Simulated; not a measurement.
Reactions of `O[SiH]([SiH3])S`.

Isolated molecules relaxed with PBE0-D4/def2-TZVP; ΔE leaves out vibrations. CBS: MP2 limit from def2 TZ/QZ plus the TZ coupled-cluster correction, frozen cores. This one scheme is used for every species. def2 core potentials past Kr. For Sn outer-core shells are correlated without core-valence functions, which leaves a few kJ/mol of doubt a bond. Each species was taken in one conformer, which may not be the lowest.

Problem. Order these by ΔE at CCSD(T)/CBS, lowest first. (An estimate is asked.)
A. `O[SiH]([SiH3])S` → `O[SiH2][SiH2]S`
B. `O[SiH]([SiH3])S` + `[OH][Sn][F]` → `[F][Sn][O][SiH3]` + `O[SiH2]S`
C. `O[SiH]([SiH3])S` + `BO` → `BO[SiH](O)[SiH3]` + H₂S
D. `O[SiH]([SiH3])S` → `[SiH3]O[SiH2]S`
E. `O[SiH]([SiH3])S` + `OCF` → `FCO[SiH3]` + `O[SiH2]S`
F. `O[SiH]([SiH3])S` + `C[O][Sn]([OH])([F])[F]` → `CO[SiH](O)S` + `[OH][Sn]([F])([F])[SiH3]`
G. `O[SiH]([SiH3])S` + CH₃OH → `CO[SiH]([SiH3])S` + H₂O
H. `O[SiH]([SiH3])S` → `O[Si]S` + SiH₄

Solution. F (-1.56 eV), B (-1.23 eV), D (-1.14 eV), E (-0.90 eV), C (-0.36 eV), G (-0.13 eV), A (+0.12 eV), H (+1.41 eV).

Largest T1 diagnostic: 0.018, for `[OH][Sn][F]`.

Wall times of runs on species here: PBE0-D4/def2-TZVP vibrational analysis (16 runs), 0.8 s to 10 min each. They ran on 2 to 4 threads of various AMD EPYC, Arm Neoverse and Intel Xeon processors (where recorded), plus one NVIDIA H100 GPU for one of the runs. Some shared hosts and GPUs; development build.
